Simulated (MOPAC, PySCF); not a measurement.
CH$_{7}$B$_{2}$N, SMILES `BBCN`, neutral singlet in the gas phase. 

Cartesian coordinates (Å):
SMILES: BBCN
```xyz
11

B      2.0771     0.3571     0.0981
B      0.5931    -0.2639    -0.2109
C     -0.7571     0.1601     0.4764
N     -2.0498    -0.2509    -0.1039
H      2.5286     1.2486    -0.5613
H      2.7917    -0.0582     0.9631
H      0.5337    -1.1609    -1.0127
H     -0.8029     1.2362     0.6716
H     -0.6853    -0.2708     1.4901
H     -2.2050     0.2400    -0.9772
H     -2.0239    -1.2372    -0.3404
```
Charge 0, multiplicity 1.

All levels are single points at this geometry (B3LYP-D3(BJ)/def2-TZVP); Pople sets use spherical d functions. Orbital energies aren't observables, and empty levels follow the basis.

| level | HOMO (eV) | LUMO (eV) | gap (eV) | dipole (D) | vertical IE, Delta-SCF (eV) |
|---|---|---|---|---|---|
| PBE-D3(BJ)/def2-TZVP in PySCF | -5.21 | -2.65 | 2.56 | 0.61 | 8.62 |
| ωB97X-D3(BJ)/def2-TZVP in PySCF | -9.12 | 0.45 | 9.57 | 0.85 | 9.15 |
| BP86/6-31G* in PySCF | -4.89 | -2.31 | 2.58 | 0.69 | – |
| SVWN5/6-31G* in PySCF | -4.84 | -2.49 | 2.35 | 0.69 | 8.51 |
| HF/3-21G in PySCF | -9.77 | 2.25 | 12.02 | 1.27 | – |
| HF/6-31G* in PySCF | -9.98 | 2.53 | 12.51 | 1.15 | 7.88 |
| AM1 in MOPAC | -9.60 | 1.19 | 10.79 | 1.17 | – |
| PM3 in MOPAC | -9.39 | 0.24 | 9.62 | 0.85 | – |
| PM6 in MOPAC | -9.13 | -0.40 | 8.73 | 1.54 | – |
